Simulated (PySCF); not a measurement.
PySCF input for 1-chlorocyclobutene (C₄H₅Cl), SMILES C1CC(Cl)=C1, PBE/def2-TZVP. Coordinates come from a PBE-D3(BJ)/def2-SVP optimisation.

```python
import numpy as np
from pyscf import gto, scf, dft, lo
from pyscf.data import radii
from pyscf.prop.polarizability import rks as pol

mol = gto.M(
    atom='''
    Cl    0.00930350   -1.78659544   -0.00000000
    C    -0.06103045   -0.06321837   -0.00000000
    C    -1.07393224    0.83437829    0.00000000
    C    -0.10686657    2.00828958   -0.00000000
    C     1.05617221    0.95331515   -0.00000000
    H    -2.16952377    0.75454515    0.00000000
    H    -0.13742624    2.65493487   -0.90274120
    H    -0.13742624    2.65493487    0.90274120
    H     1.70007950    0.95555991   -0.90385130
    H     1.70007950    0.95555991    0.90385131
    ''',
    basis='def2-TZVP',
    charge=0,
    spin=0,
    symmetry=True,
    max_memory=1600,
    verbose=4,
)
mf = dft.RKS(mol, xc='pbe').density_fit(auxbasis='def2-universal-jkfit')
mf.grids.level = 3
mf.conv_tol = 1e-10
mf.max_cycle = 100
mf.kernel()
mf.analyze()

# [left out here: the lines that compute and print the populations, bond orders and multipoles]
```

It prints:

```
PySCF version 2.14.0

[INPUT] verbose = 4
[INPUT] num. atoms = 10
[INPUT] num. electrons = 46
[INPUT] charge = 0
[INPUT] spin (= nelec alpha-beta = 2S) = 0
[INPUT] symmetry True subgroup None
[INPUT] Mole.unit = angstrom
[INPUT] Symbol           X                Y                Z      unit          X                Y                Z       unit  Magmom
[INPUT]  1 Cl     0.009303500000  -1.786595440000   0.000000000000 AA    0.017581067000  -3.376176076997   0.000000000000 Bohr   0.0
[INPUT]  2 C     -0.061030450000  -0.063218370000   0.000000000000 AA   -0.115330835759  -0.119465405341   0.000000000000 Bohr   0.0
[INPUT]  3 C     -1.073932240000   0.834378290000   0.000000000000 AA   -2.029437809941   1.576746452383   0.000000000000 Bohr   0.0
[INPUT]  4 C     -0.106866570000   2.008289580000   0.000000000000 AA   -0.201948549172   3.795117285018   0.000000000000 Bohr   0.0
[INPUT]  5 C      1.056172210000   0.953315150000   0.000000000000 AA    1.995876217277   1.801504543899   0.000000000000 Bohr   0.0
[INPUT]  6 H     -2.169523770000   0.754545150000   0.000000000000 AA   -4.099805746034   1.425883682119   0.000000000000 Bohr   0.0
[INPUT]  7 H     -0.137426240000   2.654934870000  -0.902741200000 AA   -0.259697955929   5.017099782858  -1.705933629361 Bohr   0.0
[INPUT]  8 H     -0.137426240000   2.654934870000   0.902741200000 AA   -0.259697955929   5.017099782858   1.705933629361 Bohr   0.0
[INPUT]  9 H      1.700079500000   0.955559910000  -0.903851300000 AA    3.212684644988   1.805746525514  -1.708031414332 Bohr   0.0
[INPUT] 10 H      1.700079500000   0.955559910000   0.903851310000 AA    3.212684644988   1.805746525514   1.708031433229 Bohr   0.0

nuclear repulsion = 200.128436428052
point group symmetry = Cs
symmetry origin: [-2.05405013e-09  5.34053046e-09  4.10810024e-10]
symmetry axis x: [ 1.00000000e+00 -2.62793675e-09  8.10847738e-10]
symmetry axis y: [-2.62793675e-09 -1.00000000e+00 -9.42877183e-11]
symmetry axis z: [-8.10847738e-10 -9.42877191e-11  1.00000000e+00]
num. orbitals of irrep A' = 126
num. orbitals of irrep A" = 65
number of shells = 77
number of NR pGTOs = 287
number of NR cGTOs = 191
basis = def2-TZVP
ecp = {}


[settings echo left out]
init E= -615.656391415408
HOMO (A") = -0.276125867603021  LUMO (A") = -0.0857126246395179  gap/eV = 5.18141
cycle= 1 E= -615.203081749743  delta_E= 0.453  |g|= 0.441  |ddm|= 2.55
HOMO (A") = -0.159160050174933  LUMO (A") = 0.0187135944078758  gap/eV = 4.84019
cycle= 2 E= -615.099495762918  delta_E= 0.104  |g|= 0.757  |ddm|= 1.24
HOMO (A") = -0.211786243888657  LUMO (A") = -0.0332501206186322  gap/eV = 4.85822
cycle= 3 E= -615.245302721283  delta_E= -0.146  |g|= 0.172  |ddm|= 0.892
HOMO (A") = -0.217870961971787  LUMO (A") = -0.0371095246326529  gap/eV = 4.91877
cycle= 4 E= -615.252640158656  delta_E= -0.00734  |g|= 0.0772  |ddm|= 0.243
HOMO (A") = -0.217124364531815  LUMO (A") = -0.0354672739154616  gap/eV = 4.94314
cycle= 5 E= -615.253941324278  delta_E= -0.0013  |g|= 0.0314  |ddm|= 0.0748
HOMO (A") = -0.217017858263631  LUMO (A") = -0.0361670299323933  gap/eV = 4.92120
cycle= 6 E= -615.254166007217  delta_E= -0.000225  |g|= 0.00489  |ddm|= 0.0354
HOMO (A") = -0.216517224319771  LUMO (A") = -0.0355772487416264  gap/eV = 4.92363
cycle= 7 E= -615.254169754558  delta_E= -3.75e-06  |g|= 0.00265  |ddm|= 0.00608
HOMO (A") = -0.216736294161468  LUMO (A") = -0.035834344430473  gap/eV = 4.92259
cycle= 8 E= -615.254171525896  delta_E= -1.77e-06  |g|= 0.000323  |ddm|= 0.00246
HOMO (A") = -0.216718713681477  LUMO (A") = -0.035820470146362  gap/eV = 4.92249
cycle= 9 E= -615.254171555146  delta_E= -2.93e-08  |g|= 4.42e-05  |ddm|= 0.000557
HOMO (A") = -0.216719421488877  LUMO (A") = -0.0358206260164948  gap/eV = 4.92251
cycle= 10 E= -615.254171555506  delta_E= -3.6e-10  |g|= 2.61e-05  |ddm|= 6.83e-05
HOMO (A") = -0.216719576209764  LUMO (A") = -0.0358205438584136  gap/eV = 4.92251
cycle= 11 E= -615.254171555661  delta_E= -1.55e-10  |g|= 4.85e-06  |ddm|= 1.94e-05
HOMO (A") = -0.216719565717407  LUMO (A") = -0.0358205733938259  gap/eV = 4.92251
cycle= 12 E= -615.254171555668  delta_E= -7.05e-12  |g|= 1.15e-06  |ddm|= 6.06e-06
HOMO (A") = -0.216719592740549  LUMO (A") = -0.0358205977818091  gap/eV = 4.92251
Extra cycle  E= -615.254171555664  delta_E= 3.18e-12  |g|= 1.5e-06  |ddm|= 3.55e-06
converged SCF energy = -615.254171555664
**** SCF Summaries ****
Total Energy =                        -615.254171555664470
Nuclear Repulsion Energy =             200.128436428051543
One-electron Energy =                -1240.846006877975469
Two-electron Energy =                  425.463398894259342
Two-electron Coulomb Energy =          476.840490981967946
DFT Exchange-Correlation Energy =      -51.377092087708625
HOMO-LUMO gap [eV] =                     4.922512382452315
Wave-function symmetry = A'
occupancy for each irrep:     A'   A"
                              18    5
**** MO energy ****
MO #1 (A' #1), energy= -100.664732806821 occ= 2
[...]
pop of  0 Cl 6px          0.00014
pop of  0 Cl 6py          0.00008
pop of  0 Cl 6pz          0.00005
pop of  0 Cl 3dxy         0.00249
pop of  0 Cl 3dyz         0.00559
pop of  0 Cl 3dz^2        0.00226
pop of  0 Cl 3dxz         0.00015
pop of  0 Cl 3dx2-y2      0.00678
pop of  0 Cl 4dxy         0.00031
pop of  0 Cl 4dyz         0.00008
pop of  0 Cl 4dz^2        0.00001
pop of  0 Cl 4dxz         0.00001
pop of  0 Cl 4dx2-y2      0.00005
pop of  0 Cl 4f-3         0.00040
pop of  0 Cl 4f-2         0.00001
pop of  0 Cl 4f-1         0.00022
pop of  0 Cl 4f+0         0.00009
pop of  0 Cl 4f+1         0.00001
pop of  0 Cl 4f+2         0.00016
pop of  0 Cl 4f+3         0.00020
pop of  1 C 1s            1.99986
pop of  1 C 2s            1.01547
pop of  1 C 3s            0.00477
pop of  1 C 4s            0.00047
pop of  1 C 5s            0.00005
pop of  1 C 2px           1.05533
pop of  1 C 2py           0.85985
pop of  1 C 2pz           1.04718
pop of  1 C 3px           0.00414
pop of  1 C 3py           0.00517
pop of  1 C 3pz           0.00239
pop of  1 C 4px           0.00053
pop of  1 C 4py           0.00112
pop of  1 C 4pz           0.00022
pop of  1 C 3dxy          0.00182
pop of  1 C 3dyz          0.00197
pop of  1 C 3dz^2         0.00254
pop of  1 C 3dxz          0.00070
pop of  1 C 3dx2-y2       0.00205
pop of  1 C 4dxy          0.00030
pop of  1 C 4dyz          0.00008
pop of  1 C 4dz^2         0.00022
pop of  1 C 4dxz          0.00004
pop of  1 C 4dx2-y2       0.00040
pop of  1 C 4f-3          0.00124
pop of  1 C 4f-2          0.00003
pop of  1 C 4f-1          0.00116
pop of  1 C 4f+0          0.00059
pop of  1 C 4f+1          0.00036
pop of  1 C 4f+2          0.00025
pop of  1 C 4f+3          0.00034
pop of  2 C 1s            1.99985
pop of  2 C 2s            1.02277
pop of  2 C 3s            0.00337
pop of  2 C 4s            0.00047
pop of  2 C 5s            0.00006
pop of  2 C 2px           1.07350
pop of  2 C 2py           1.00356
pop of  2 C 2pz           1.02598
pop of  2 C 3px           0.00338
pop of  2 C 3py           0.00468
pop of  2 C 3pz           0.00437
pop of  2 C 4px           0.00074
pop of  2 C 4py           0.00079
pop of  2 C 4pz           0.00036
pop of  2 C 3dxy          0.00159
pop of  2 C 3dyz          0.00041
pop of  2 C 3dz^2         0.00200
pop of  2 C 3dxz          0.00067
pop of  2 C 3dx2-y2       0.00087
pop of  2 C 4dxy          0.00013
pop of  2 C 4dyz          0.00006
pop of  2 C 4dz^2         0.00024
pop of  2 C 4dxz          0.00005
pop of  2 C 4dx2-y2       0.00049
pop of  2 C 4f-3          0.00013
pop of  2 C 4f-2          0.00003
pop of  2 C 4f-1          0.00017
pop of  2 C 4f+0          0.00027
pop of  2 C 4f+1          0.00098
pop of  2 C 4f+2          0.00011
pop of  2 C 4f+3          0.00078
pop of  3 C 1s            1.99985
pop of  3 C 2s            1.02358
pop of  3 C 3s            0.00245
pop of  3 C 4s            0.00068
pop of  3 C 5s            0.00003
pop of  3 C 2px           1.01033
pop of  3 C 2py           1.01141
pop of  3 C 2pz           1.12599
pop of  3 C 3px           0.00192
pop of  3 C 3py           0.00360
pop of  3 C 3pz           0.00204
pop of  3 C 4px           0.00034
pop of  3 C 4py           0.00025
pop of  3 C 4pz           0.00038
pop of  3 C 3dxy          0.00104
pop of  3 C 3dyz          0.00126
pop of  3 C 3dz^2         0.00178
pop of  3 C 3dxz          0.00060
pop of  3 C 3dx2-y2       0.00064
pop of  3 C 4dxy          0.00014
pop of  3 C 4dyz          0.00032
pop of  3 C 4dz^2         0.00026
pop of  3 C 4dxz          0.00004
pop of  3 C 4dx2-y2       0.00020
pop of  3 C 4f-3          0.00031
pop of  3 C 4f-2          0.00001
pop of  3 C 4f-1          0.00121
pop of  3 C 4f+0          0.00001
pop of  3 C 4f+1          0.00000
pop of  3 C 4f+2          0.00030
pop of  3 C 4f+3          0.00005
pop of  4 C 1s            1.99985
pop of  4 C 2s            1.02901
pop of  4 C 3s            0.00254
pop of  4 C 4s            0.00080
pop of  4 C 5s            0.00004
pop of  4 C 2px           1.02745
pop of  4 C 2py           1.00291
pop of  4 C 2pz           1.12848
pop of  4 C 3px           0.00374
pop of  4 C 3py           0.00249
pop of  4 C 3pz           0.00197
pop of  4 C 4px           0.00036
pop of  4 C 4py           0.00052
pop of  4 C 4pz           0.00041
pop of  4 C 3dxy          0.00108
pop of  4 C 3dyz          0.00056
pop of  4 C 3dz^2         0.00181
pop of  4 C 3dxz          0.00103
pop of  4 C 3dx2-y2       0.00087
pop of  4 C 4dxy          0.00013
pop of  4 C 4dyz          0.00002
pop of  4 C 4dz^2         0.00027
pop of  4 C 4dxz          0.00036
pop of  4 C 4dx2-y2       0.00025
pop of  4 C 4f-3          0.00007
pop of  4 C 4f-2          0.00002
pop of  4 C 4f-1          0.00001
pop of  4 C 4f+0          0.00001
pop of  4 C 4f+1          0.00122
pop of  4 C 4f+2          0.00033
pop of  4 C 4f+3          0.00032
pop of  5 H 1s            0.86522
pop of  5 H 2s            0.00495
pop of  5 H 3s            0.00283
pop of  5 H 2px           0.00078
pop of  5 H 2py           0.00005
pop of  5 H 2pz           0.00021
pop of  6 H 1s            0.87851
pop of  6 H 2s            0.00382
pop of  6 H 3s            0.00241
pop of  6 H 2px           0.00017
pop of  6 H 2py           0.00026
pop of  6 H 2pz           0.00044
pop of  7 H 1s            0.87851
pop of  7 H 2s            0.00382
pop of  7 H 3s            0.00241
pop of  7 H 2px           0.00017
pop of  7 H 2py           0.00026
pop of  7 H 2pz           0.00044
pop of  8 H 1s            0.87277
pop of  8 H 2s            0.00413
pop of  8 H 3s            0.00248
pop of  8 H 2px           0.00027
pop of  8 H 2py           0.00014
pop of  8 H 2pz           0.00043
pop of  9 H 1s            0.87277
pop of  9 H 2s            0.00413
pop of  9 H 3s            0.00248
pop of  9 H 2px           0.00027
pop of  9 H 2py           0.00014
pop of  9 H 2pz           0.00043
 [note: PySCF takes these on meta-Lowdin orbitals]
 ** Mulliken atomic charges  **
charge of    0Cl =     -0.03076
charge of    1C =     -0.01065
charge of    2C =     -0.15288
charge of    3C =     -0.19103
charge of    4C =     -0.20893
charge of    5H =      0.12596
charge of    6H =      0.11439
charge of    7H =      0.11439
charge of    8H =      0.11976
charge of    9H =      0.11976
Dipole moment(X, Y, Z, Debye):  0.12265,  1.56024,  0.00000
Mulliken charges [-0.0926 -0.0022 -0.1682 -0.1202 -0.1398  0.1176  0.0992  0.0992  0.1035
  0.1035] spin [0. 0. 0. 0. 0. 0. 0. 0. 0. 0.]
lowdin charges [ 0.3912 -0.4876 -0.1462 -0.2186 -0.2119  0.129   0.1343  0.1343  0.1378
  0.1378] spin [0. 0. 0. 0. 0. 0. 0. 0. 0. 0.]
meta_lowdin charges [-0.0308 -0.0107 -0.1529 -0.191  -0.2089  0.126   0.1144  0.1144  0.1198
  0.1198] spin [0. 0. 0. 0. 0. 0. 0. 0. 0. 0.]
IAO charges [-0.0071 -0.0338 -0.1803 -0.2481 -0.266   0.1539  0.1423  0.1423  0.1484
  0.1484] spin [0. 0. 0. 0. 0. 0. 0. 0. 0. 0.]
bond order Cl1-C2: Mayer 1.137, Wiberg (Lowdin) 1.774
bond order Cl1-C3: Mayer 0.060, Wiberg (Lowdin) 0.194
bond order C2-C3: Mayer 1.706, Wiberg (Lowdin) 1.901
bond order C2-C4: Mayer 0.005, Wiberg (Lowdin) 0.419
bond order C3-C4: Mayer 1.045, Wiberg (Lowdin) 1.190
bond order Cl1-C5: Mayer 0.016, Wiberg (Lowdin) 0.103
bond order C2-C5: Mayer 1.053, Wiberg (Lowdin) 1.195
bond order C3-C5: Mayer -0.004, Wiberg (Lowdin) 0.377
bond order C4-C5: Mayer 1.083, Wiberg (Lowdin) 1.126
bond order C3-H6: Mayer 0.965, Wiberg (Lowdin) 0.875
bond order C4-H7: Mayer 0.919, Wiberg (Lowdin) 0.864
bond order C4-H8: Mayer 0.919, Wiberg (Lowdin) 0.864
bond order C5-H9: Mayer 0.914, Wiberg (Lowdin) 0.862
bond order C5-H10: Mayer 0.914, Wiberg (Lowdin) 0.862
dipole / D [0.1226 1.5602 0.    ] traceless quadrupole (Buckingham) / D A [[ 1.6386 -0.0205  0.    ]
 [-0.0205 -0.3329  0.    ]
 [ 0.      0.     -1.3057]]
ESP charges [-0.0924  0.069  -0.171  -0.123  -0.2566  0.1378  0.0908  0.0908  0.1272
  0.1272]
Isotropic polarizability 60.1148274962
Polarizability anisotropy 32.1896712108
 [note: in bohr^3; PySCF takes this anisotropy from the diagonal elements only, leaving out the xy element of -3.56]
```

Self-consistency was reached.
